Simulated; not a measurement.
The numbers below are computed, except where a source is named.
Coulomb parameter of the 5f shell of the berkelium ion Bk2+ in the model configuration [Rn] 5f8 7p1, as a second difference U = [E(n + 0.25) + E(n - 0.25) - 2 E(n)] / (0.25)^2 with all orbitals relaxed. "Bare": the charge of the atom changes with n. "Screened": the 7p shell takes up the change at fixed total charge, which measures U(5f,5f) + U(7p,7p) - 2 U(5f,7p). Code: a radial shooting solver on a logarithmic mesh with Libxc functionals. Model: Dirac Kohn-Sham, PBEsol, spin-unpolarised, spherical densities, point nucleus; open shells are shared between the two j in proportion to 2j + 1.

| case | configuration | E - E(n) (eV) |
|---|---|---|
| start | [Rn] 5f8 7p1 | 0.000 |
| bare +0.25 | [Rn] 5f8.25 7p1 | -5.689 |
| bare -0.25 | [Rn] 5f7.75 7p1 | 6.561 |
| screened +0.25 | [Rn] 5f8.25 7p0.75 | -2.923 |
| screened -0.25 | [Rn] 5f7.75 7p1.25 | 3.257 |

U(bare) = 13.949 eV, U(screened by 7p) = 5.344 eV.

Timing: 5 timed runs behind this took 0.25 to 0.27 s of wall time each (median 0.25 s), on one thread (processor not recorded).
